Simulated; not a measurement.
Worked example: C5H10O + Si2N2H8 → C4H9NO + CH9NSi2

Gas-phase species: C5H10O (3-methyl-2-butanone) `CC(=O)C(C)C`, singlet; Si2N2H8 `NN([SiH3])[SiH3]`, singlet; C4H9NO (isobutyramide) `CC(C)C(N)=O`, singlet; CH9NSi2 `CN([SiH3])[SiH3]`, singlet. The partners trade CH3 for NH2: C–CH3 and N–NH2 bonds give way to C–NH2 and N–CH3.

Shapes, held fixed at every level: PBE0-D4/def2-TZVP. Flexible molecules stand in one conformer, not always the lowest. Programs: an electronic-structure code. Electronic energies: no zero-point or thermal term.

At CCSD(T)/CBS estimate; 1 Eh = 2625.50 kJ/mol:

| species | energy (Eh) |
| --- | --- |
| C5H10O | -271.462312 |
| Si2N2H8 | -692.360455 |
| C4H9NO | -287.528495 |
| CH9NSi2 | -676.350369 |

Q: Work out ΔE of the reaction at this level.

A: 
1. Products less reactants: (-287.528495) + (-676.350369) − [(-271.462312) + (-692.360455)] = -0.056097 Eh = -147.3 kJ/mol.

Other levels give -155.7 (r2SCAN-D4/def2-TZVPP) to -147.2 kJ/mol (CCSD(T)/def2-TZVPP). No measured value is set beside it here. The CBS estimate extrapolates MP2 from def2-TZVPP and def2-QZVPP and adds CCSD(T) − MP2 in the triple-zeta set, cores frozen.

Time and hardware: 27 timed runs behind this (inputs of 12 to 16 atoms) took 1.9 s to 2.6 min of wall time each (median 6.5 s), on 2 to 4 threads of various AMD EPYC and Intel Xeon processors, plus one NVIDIA H100 GPU for 13 of the runs. The hosts and some GPUs were shared, so the times are rough. The program was a development build.
